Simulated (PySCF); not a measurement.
From one molecule to another.

First species: 2,6-lutidine, C₇H₉N.
SMILES with atom numbers: `[CH3:1][c:2]1[cH:3][cH:4][cH:5][c:6]([CH3:7])[n:8]1` (hydrogens: H9, H10, H11 on C1; H12 on C3; H13 on C4; H14 on C5; H15, H16, H17 on C7)

Second species: C6H9F3O2.
Bonds: C1–C2, C2–O3, O3–C4, C4–O5, O5–C6, C6–F7, C6–F8, C6–F9, C4–C10, C10–C11, C4–C11. Hydrogens: H12, H13, H14 on C1; H15, H16 on C2; H17, H18 on C10; H19, H20 on C11.

Levels: PBE0/pcSseg-1 for dipole moment, HOMO energy, LUMO energy and HOMO–LUMO gap; GFN2-xTB for rotational constant A and rotational constant C. Geometries: GFN2-xTB. Each species is one conformer at its optimised geometry, gas phase, non-relativistic unless stated. Electronic properties by PySCF.

Dipoles, sizes and rotational constants follow the conformer. The torsions of the flexible species, by atom-mapped SMILES:
- `[CH3:1][CH2:2][O:3][C:4]1([O:5][C:6]([F:7])([F:8])[F:9])[CH2:10][CH2:11]1`: C1–C2–O3–C4 177°, C2–O3–C4–O5 69°, O3–C4–O5–C6 61°, C4–O5–C6–F7 169°

Q: Which of the two has the higher HOMO energy, and by how much?

A: The first: -7.07 eV against -8.11 eV, a difference of 1.04 eV.

Q: Which has the higher dipole moment?

A: The second: 3.14 D against 1.60 D, a difference of 1.54 D.

Q: Which has the higher HOMO–LUMO gap?

A: The second: 9.53 eV against 6.64 eV, a difference of 2.89 eV.

Q: Which has the higher rotational constant C?

A: The first: 1.272 GHz against 0.667 GHz, a difference of 0.605 GHz.

Q: Which of the two has the higher rotational constant A, and by how much?

A: The first: 3.562 GHz against 1.485 GHz, a difference of 2.077 GHz.

Q: Which of the two has the higher LUMO energy, and by how much?

A: The second: 1.42 eV against -0.43 eV, a difference of 1.85 eV.

On the first: A dipole of 1.60 D is allowed in C2v, and pure rotational transitions are dipole-allowed. The dipole equals about 5.3 × 10⁻³⁰ C·m (1 D = 3.33564 × 10⁻³⁰ C·m).

On the second: The dipole matches unit charges of opposite sign 0.65 Å apart (1 e·Å = 4.8032 D).

Run times: of two timed runs behind this (PBE0/pcSseg-1 NMR shielding; inputs of 17 to 20 atoms), the shorter took 25 s of wall time and the longer 84 s, on one thread (processor not recorded).
